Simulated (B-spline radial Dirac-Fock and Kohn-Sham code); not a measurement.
## Levels of muonic ²⁹⁰Mc

Nucleus: ²⁹⁰Mc, uniformly charged sphere, rms radius 6.1036 fm (empirical formula).

The computed values come from a radial atomic solver: the Dirac equation of a negative muon with reduced mass in the field of a spherical finite nucleus, with the Uehling potential to all orders; nuclear polarisation, deformation, hyperfine structure, self-energy, higher-order vacuum polarisation, relativistic recoil and electron screening are left out. For strongly deformed nuclei the low levels mix with nuclear rotations, which this model lacks.

```tsv
level	binding (keV)	point nucleus, no QED (keV)	vacuum polarisation (keV)	⟨r⟩ (fm)
1s1/2	16190	48180	95.441	7.4
2s1/2	6233	12820	34.393	19.4
2p1/2	8879	12820	59.904	11.9
2p3/2	8532	9747	56.087	12.5
3s1/2	3200	5317	14.813	38.3
3p1/2	4041	5317	21.627	28.5
3p3/2	3956	4401	20.861	29.1
3d3/2	4365	4401	25.960	21.6
3d5/2	4216	4216	23.601	22.7
4d3/2	2441	2466	11.470	44.0
4d5/2	2383	2387	10.671	45.2
4f5/2	2396	2387	9.874	38.2
4f7/2	2360	2351	9.360	39.2
```

Problem. By how much does the finite nuclear size lower the 1s binding energy?

Solution. By 32090 keV, 66.60 % of the point-nucleus value (point value plus vacuum polarisation less the binding energy). The 1s orbit has ⟨r⟩ = 7.4 fm.
